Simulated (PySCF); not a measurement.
**HAt, r²SCAN: how much the basis matters**

PySCF, UKS reference; singlet, unpaired electrons none; De to H + At without counterpoise correction.

| basis | relativity | functions | Re (Å) | ωe (cm⁻¹) | De (eV) | μ (D) |
| --- | --- | --- | --- | --- | --- | --- |
| cc-pVDZ/cc-pVDZ-PP | scalar-relativistic core potentials | 28 | 1.710 | 2155 | 3.06 | -0.22 |
| def2-SVP | scalar-relativistic core potentials | 31 | 1.710 | 2151 | 3.05 | -0.21 |
| def2-SVPD | scalar-relativistic core potentials | 43 | 1.710 | 2151 | 3.07 | -0.09 |
| cc-pVTZ/cc-pVTZ-PP | scalar-relativistic core potentials | 53 | 1.706 | 2157 | 3.08 | -0.14 |
| def2-TZVP | scalar-relativistic core potentials | 56 | 1.702 | 2161 | 3.08 | -0.15 |
| x2c-TZVPPall | spin-free X2C | 97 | 1.697 | 2177 | 3.16 | -0.14 |

(1) How does each smaller set differ from the one with most functions, x2c-TZVPPall?

A positive dipole means H(−)At(+). These are scalar-relativistic numbers at best; spin–orbit coupling would shift them, the dissociation energy most.

## Answers

(1) cc-pVDZ/cc-pVDZ-PP: +1.3 pm, -1.0 % in ωe, -0.10 eV in De; def2-SVP: +1.3 pm, -1.2 % in ωe, -0.11 eV in De; def2-SVPD: +1.3 pm, -1.2 % in ωe, -0.09 eV in De; cc-pVTZ/cc-pVTZ-PP: +0.9 pm, -0.9 % in ωe, -0.08 eV in De; def2-TZVP: +0.5 pm, -0.7 % in ωe, -0.08 eV in De. All at r²SCAN; the set with most functions is neither the basis-set limit nor always the best. The rows treat relativity differently, so the differences are not basis effects alone.
